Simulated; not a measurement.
C₈H₂₀MoN₂O₂⁺, that is MoO2(NHtBu)2 with one electron fewer. The state is a doublet with charge 1. Geometry PBE-D4/def2-SVP, that of the neutral singlet; atoms count from 1.

```xyz
33

Mo   -1.295    0.980    0.630
O    -0.979    0.378    2.204
O    -2.577    2.106    0.534
N    -1.806   -0.493   -0.543
C    -1.632   -1.960   -0.506
C    -2.862   -2.593    0.179
C    -1.515   -2.463   -1.958
C    -0.358   -2.317    0.272
H    -2.506   -0.227   -1.249
H    -2.788   -3.700    0.193
H    -2.947   -2.234    1.224
H    -3.795   -2.318   -0.355
H    -2.427   -2.215   -2.541
H    -1.391   -3.565   -1.985
H    -0.643   -2.000   -2.463
H    -0.397   -1.921    1.307
H     0.539   -1.901   -0.230
H    -0.239   -3.417    0.329
N     0.280    1.918   -0.038
C     1.715    1.928    0.312
C     2.119    0.574    0.914
C     2.519    2.185   -0.978
C     1.973    3.056    1.334
H     0.049    2.717   -0.644
H     3.188    0.588    1.203
H     1.520    0.343    1.817
H     1.973   -0.242    0.178
H     2.326    1.388   -1.724
H     3.607    2.212   -0.766
H     2.242    3.160   -1.432
H     1.398    2.871    2.263
H     1.659    4.038    0.925
H     3.050    3.122    1.595
```

In the def2 sets Mo takes a core potential; there is no spin–orbit coupling.

(1) Estimate the Mulliken populations of the heavy atoms from the PBE0/def2-SVP orbitals of the program.

(2) Where does the spin sit?

(3) And the Mayer bond orders between heavy atoms (over 0.3)?

## Answers

(1) 
```csv
atom,charge (e),spin (α − β),d electrons
Mo1,1.05,-0.30,3.96
O2,-0.34,0.02,–
O3,-0.33,0.03,–
N4,-0.33,0.58,–
C5,-0.32,-0.03,–
C6,0.00,0.05,–
C7,-0.02,0.03,–
C8,-0.04,0.00,–
N19,-0.33,0.58,–
C20,-0.32,-0.03,–
C21,-0.04,0.00,–
C22,-0.02,0.03,–
C23,0.00,0.05,–
```
Mulliken values depend strongly on the basis.

(2) Summed by element: Mo -0.30, O 0.04, N 1.17, C 0.11, H -0.01, of 1 unpaired in all. Largest on single atoms: N4 0.58, N19 0.58, Mo1 -0.30.

(3) Mo1–O2 2.09 (1.71 Å); Mo1–O3 2.13 (1.71 Å); Mo1–N4 1.00 (1.95 Å); Mo1–N19 1.00 (1.95 Å); N4–C5 0.89 (1.48 Å); C5–C6 0.99 (1.54 Å); C5–C7 1.01 (1.54 Å); C5–C8 1.04 (1.54 Å); N19–C20 0.89 (1.48 Å); C20–C21 1.04 (1.54 Å); C20–C22 1.01 (1.54 Å); C20–C23 0.99 (1.54 Å).
